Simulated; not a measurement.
Task: Charge is removed step by step from the 6s1/2 level of Sm, starting from [Xe] 4f6 6s2. Code: a radial shooting solver on a logarithmic mesh with Libxc functionals. Model: Dirac Kohn-Sham, PBE, spin-unpolarised, spherical densities, point nucleus; open shells fill j = l - 1/2 first. At the starting occupation the eigenvalue is -3.577 eV. Estimate the energy to remove one whole electron from this level, the eigenvalue at the end, and how far E(n) bends from a straight line.

Result: Delta-SCF 5.941 eV; final eigenvalue -8.409 eV; the deviation from the straight line is -0.605 eV at 0.5 electron removed, the largest on the grid computed. Slater's transition state (half an electron removed) gives 5.915 eV. Integrating minus the eigenvalue over the occupation (Janak's theorem) gives 5.941 eV. The mean slope of the eigenvalue, de/dn, is 4.83 eV per electron. Ionisation energy of Sm in the NIST Atomic Spectra Database: 5.644 eV (measured).

Beside tabulated values, note that spin-unpolarised runs miss the spin-polarisation part of the exchange energy of open shells.

Time and hardware: 11 timed runs behind this took 0.22 to 0.25 s of wall time each (median 0.23 s), on one thread (processor not recorded).
